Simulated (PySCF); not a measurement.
Finite-field polarisability of Cl²⁺ (chlorine, charge +2)

[Ne] 3s2 3p3, high-spin 4S determinant. All numbers are calculated (PySCF 2.14, the spin-free X2C one-electron Hamiltonian (Gaussian nucleus), in aug-cc-pCVTZ-DK (8s7p5d3f, 75 functions)). Frozen: [Ne]. Energy changes in a uniform field (μhartree):

| axis | F (au) | HF | MP2 | CCSD | CCSD(T) |
| --- | --- | --- | --- | --- | --- |
| x | 0.0058 | -99.835 | -96.291 | -95.952 | -95.840 |
| x | 0.0116 | -399.371 | -385.201 | -383.851 | -383.403 |

Problem. Derive α along x at CCSD(T) from the two fields.

Solution. With ΔE = −αF²/2 − γF⁴/24, α = −(16 ΔE(F) − ΔE(2F))/(6F²) = 5.698 bohr³.

Problem. And the mean polarisability at each level?

Solution. HF 5.935, MP2 5.725, CCSD 5.704, CCSD(T) 5.698 bohr³.
